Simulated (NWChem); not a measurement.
|  | SMILES | formula | geometry optimised at |
|---|---|---|---|
| A | [CH3][Be][Br] | CH3BeBr | B3LYP/6-31G* (spherical d) |
| B | [MgH][SH] | MgH2S | PBE0/def2-SVP |
| C | FB[SeH] | BH2SeF | PBE0/def2-SVP |
| D | S[TeH] | H2TeS | PBE0/def2-SVP |

Task: Rank by lowest singlet excitation energy, lowest first, as NWChem gives it at B3LYP/def2-SVPD, full TDDFT; def2 core potentials past Kr. Flexible species stand in one conformer each, which need not be the lowest.

Result: D (3.13 eV), B (4.64 eV), C (5.81 eV), A (6.89 eV)
